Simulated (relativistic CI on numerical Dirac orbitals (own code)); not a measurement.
Radial Dirac CI calculation of U IV.

Command:

```sh
python run_levels.py task.json out
```

Input:

```
atom U  Z=92  charge=3  electrons=89
nucleus A=238  rms_radius_fm=5.8571
hamiltonian dirac-coulomb  breit=on  qed=on  c_scale=1
orbitals kli  potential=per-configuration
slater_scale 1
correlation none
mixing on
grid step=0.0125 r_max=64.9
scf mixing=0.4 start=green max_iterations=150 tolerance=2e-08 node_fill=0.05
configurations
  [Rn] 5f3
  [Rn] 5f2 6d
  [Rn] 5f 6d2
end
```

Output:

```
SCF 1: [Rn] 5f3
 iter      energy (Ha)   residual   last orbital (Ha)
    1    -27992.510467   3.36e+00     -3.01876
    2    -28045.357315   1.16e+00     -2.01371
    3    -28050.491651   3.45e-01     -1.77480
    4    -28050.889208   1.02e-01     -1.82802
    5    -28050.919697   1.93e-02     -1.79805
    6    -28050.919992   2.27e-03     -1.78932
    7    -28050.920205   2.85e-04     -1.79031
    8    -28050.920288   1.07e-04     -1.79058
    9    -28050.920267   3.52e-06     -1.79056
   10    -28050.920267   1.74e-06     -1.79056
   11    -28050.920266   6.01e-08     -1.79056
   12    -28050.920266   2.52e-09     -1.79056
SCF 2: [Rn] 5f2 6d
 iter      energy (Ha)   residual   last orbital (Ha)
    1    -27995.056292   3.27e+00     -1.72224
    2    -28045.183949   1.16e+00     -1.12106
    3    -28050.442663   3.34e-01     -0.97969
    4    -28050.790928   1.46e-01     -1.02380
    5    -28050.828355   3.81e-02     -1.00315
    6    -28050.827492   3.78e-03     -0.99037
    7    -28050.828048   1.49e-03     -0.99128
    8    -28050.828394   2.42e-04     -0.99176
    9    -28050.828355   2.90e-05     -0.99166
   10    -28050.828360   3.17e-06     -0.99167
   11    -28050.828359   1.37e-07     -0.99167
   12    -28050.828359   4.69e-08     -0.99167
   13    -28050.828359   5.39e-10     -0.99167
SCF 3: [Rn] 5f 6d2
 iter      energy (Ha)   residual   last orbital (Ha)
    1    -27997.352344   3.17e+00     -1.72224
    2    -28044.935328   1.17e+00     -1.14805
    3    -28050.287888   3.29e-01     -1.01625
    4    -28050.616849   1.21e-01     -1.06804
    5    -28050.639505   3.76e-02     -1.05066
    6    -28050.638745   4.38e-03     -1.03773
    7    -28050.639576   4.67e-04     -1.03943
    8    -28050.639660   1.52e-04     -1.03950
    9    -28050.639639   4.82e-05     -1.03943
   10    -28050.639645   4.32e-06     -1.03945
   11    -28050.639645   3.73e-07     -1.03945
   12    -28050.639645   1.51e-07     -1.03945
   13    -28050.639645   1.09e-09     -1.03945
orbital energies (Ha): 5p3/2 -8.0876  5d3/2 -4.7992  5d5/2 -4.5086  6s -2.7735  6p1/2 -2.1227  6p3/2 -1.7906  5f5/2 -1.1544  5f7/2 -1.1234
configuration averages (Ha): Dirac-Coulomb, Breit, QED
  5f3                         -28050.920266   37.564284   26.432256
  5f2 6d                      -28050.828359   37.567887   26.432945
  5f 6d2                      -28050.639645   37.571963   26.433719
levels: no., configuration, term, J, E (cm-1), weight
   1 5f3                    4I*  9/2              0.0  0.88
   2 5f3                    4I*  11/2          4061.7  0.96
   3 5f3                    4I*  13/2          7917.6  0.97
   4 5f3                    4F*  3/2          10178.2  0.73
   5 5f3                    2H*  9/2          11404.1  0.47
   6 5f3                    4I*  15/2         11544.4  0.92
   7 5f3                    4F*  5/2          12809.4  0.87
   8 5f3                    4S*  3/2          13924.1  0.72
   9 5f3                    4F*  7/2          14121.4  0.58
  10 5f3                    4G*  5/2          15823.8  0.89
  11 5f3                    4F*  9/2          17056.0  0.63
  12 5f3                    4G*  7/2          17202.7  0.49
  13 5f3                    2H*  11/2         17666.8  0.81
  14 5f3                    2K*  13/2         19617.0  0.94
lowest total energy -27987.044862 Ha
end: converged
```

With so few configurations and no correlation, terms lie too far apart (by 10 to 50 % or more near neutrality), their order can be wrong, and levels of other configurations are missing. Levels that differ in their count of f electrons can be misplaced by tens of thousands of cm⁻¹.
